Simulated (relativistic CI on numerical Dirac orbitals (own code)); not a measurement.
**Energy levels of Rg76+**

Method of calculation: Dirac-Coulomb-Breit CI, orbitals from a KLI potential per configuration, a model potential for QED, unscaled Slater integrals (own radial code, finite nucleus).

Configurations in the expansion (outside the closed core [Ar] 3d10): 4s²4p⁵, 4s²4p⁴4d, 4s4p⁶, 4s²4p⁴4f, 4s4p⁵4d, 4s4p⁵4f, 4s²4p³4d4f, 4s4p⁴4d², 4p⁶4d, 4p⁶4f, 4p⁵4d², 4p⁴4d³, 4p⁴4d²4f. Double excitations out of closed p, d and f shells are left out; levels of such configurations are missing from the list, as are those of other unlisted configurations, and high levels can miss mixing partners.

The lowest level is 4s²4p⁵ ²P°3/2, with 100 % of that term; Hund's rules for 4s²4p⁵ give ²P° with J = 3/2, in agreement.

| No. | Configuration | Term | J | E (eV) | % | Next component (%) | jj configuration (%) |
| --- | --- | --- | --- | --- | --- | --- | --- |
| 1 | 4s²4p⁵ | ²P° | 3/2 | 0.00 | 100 |  | 4p3/2^3 (100) |
| 2 | 4p⁴(1D)4d | ²D | 3/2 | 286.90 | 33 | 33 ⁴D | 4p3/2^2 4d3/2 (100) |
| 3 | 4p⁴(3P)4d | ⁴D | 5/2 | 293.53 | 32 | 28 ²F | 4p3/2^2 4d3/2 (99) |
| 4 | 4p⁴(3P)4d | ⁴P | 1/2 | 293.94 | 53 | 25 ²P | 4p3/2^2 4d3/2 (99) |
| 5 | 4p⁴(3P)4d | ²F | 7/2 | 295.30 | 38 | 29 ²G | 4p3/2^2 4d3/2 (100) |
| 6 | 4p⁴(1S)4d | ²D | 3/2 | 312.15 | 67 | 18 ⁴F | 4p3/2^2 4d3/2 (100) |
| 7 | 4p⁴(1D)4d | ²F | 7/2 | 447.48 | 49 | 41 ⁴D | 4p3/2^2 4d5/2 (100) |
| 8 | 4p⁴(3P)4d | ⁴F | 9/2 | 449.28 | 67 | 33 ²G | 4p3/2^2 4d5/2 (100) |
| 9 | 4p⁴(3P)4d | ²P | 1/2 | 457.95 | 63 | 21 ²S | 4p3/2^2 4d5/2 (99) |
| 10 | 4p⁴(1S)4d | ²D | 5/2 | 472.99 | 56 | 21 ⁴P | 4p3/2^2 4d5/2 (100) |
| 11 | 4p⁴(3P)4d | ²P | 3/2 | 483.84 | 45 | 33 ²D | 4p3/2^2 4d5/2 (99) |
| 12 | 4p⁴(3P)4d | ²D | 5/2 | 490.35 | 64 | 18 ⁴D | 4p3/2^2 4d5/2 (99) |
| 13 | 4p⁴(1D)4f | ²F° | 5/2 | 791.44 | 44 | 39 ⁴F° | 4p3/2^2 4f5/2 (100) |
| 14 | 4p⁴(3P)4f | ⁴D° | 3/2 | 795.07 | 40 | 36 ²D° | 4p3/2^2 4f5/2 (100) |
| 15 | 4p⁴(3P)4f | ⁴D° | 1/2 | 797.38 | 66 | 33 ²P° | 4p3/2^2 4f5/2 (99) |
| 16 | 4p⁴(3P)4f | ⁴F° | 7/2 | 797.88 | 32 | 31 ²G° | 4p3/2^2 4f5/2 (98) |
| 17 | 4p⁴(3P)4f | ²G° | 9/2 | 798.97 | 39 | 31 ²H° | 4p3/2^2 4f5/2 (100) |
| 18 | 4p⁴(1S)4f | ²F° | 5/2 | 816.74 | 61 | 18 ⁴G° | 4p3/2^2 4f5/2 (98) |
| 19 | 4p⁴(1D)4f | ²G° | 9/2 | 845.40 | 49 | 40 ⁴F° | 4p3/2^2 4f7/2 (100) |
| 20 | 4p⁴(3P)4f | ⁴G° | 11/2 | 846.75 | 67 | 33 ²H° | 4p3/2^2 4f7/2 (100) |
| 21 | 4p⁴(3P)4f | ²D° | 3/2 | 853.01 | 52 | 30 ²P° | 4p3/2^2 4f7/2 (100) |
| 22 | 4p⁴(3P)4f | ²F° | 7/2 | 856.50 | 62 | 18 ⁴F° | 4p3/2^2 4f7/2 (98) |
| 23 | 4p⁴(1D)4f | ²D° | 5/2 | 860.93 | 48 | 29 ²F° | 4p3/2^2 4f7/2 (98) |
| 24 | 4p⁴(1S)4f | ²F° | 7/2 | 869.47 | 61 | 18 ⁴D° | 4p3/2^2 4f7/2 (100) |
| 25 | 4s²4p⁵ | ²P° | 1/2 | 887.95 | 99 | 1 4s²4p⁴4f ⁴D° | 4p1/2 4p3/2^4 (99) |
| 26 | 4s²4p³4d4f | ²H | 9/2 | 1075.95 | 28 | 28 ⁴I | 4p3/2 4d3/2 4f5/2 (100) |
| 27 | 4p³(2P°)4d<3D°>4f | ⁴H | 7/2 | 1078.96 | 34 | 24 ²G | 4p3/2 4d3/2 4f5/2 (99) |
| 28 | 4p³(2P°)4d<3P°>4f | ⁴G | 5/2 | 1087.53 | 51 | 21 ²F | 4p3/2 4d3/2 4f5/2 (100) |
| 29 | 4p³(2P°)4d<3D°>4f | ⁴D | 1/2 | 1087.82 | 42 | 33 ²P | 4p3/2 4d3/2 4f5/2 (98) |
| 30 | 4s²4p³4d4f | ²D | 3/2 | 1088.93 | 25 | 23 ⁴F | 4p3/2 4d3/2 4f5/2 (99) |

Energies count from the lowest computed level; ° marks odd parity. Percentages are summed over parent terms; the parents shown are those of the largest component, closed shells are left out there, and <> holds an intermediate term. Filled j subshells are mostly left out of the jj labels.

The mean weight of the leading LS term, summed over parents, in these 30 levels is 52 %, and that of the leading jj configuration (from the same eigenvectors) 99 %, so jj coupling describes them better and the LS labels are nominal.

At this charge energies of transitions that change n are usually good to better than 1 %, and those within a shell (Δn = 0) to a few per cent.

LS names give the leading component of a level, which can be under half, so a name can repeat, a term be missing and a line seem to break the LS rules.

The run behind this took 1.3 s (wall time) on one thread of Arm Neoverse V2. The host was shared, so the time is rough.
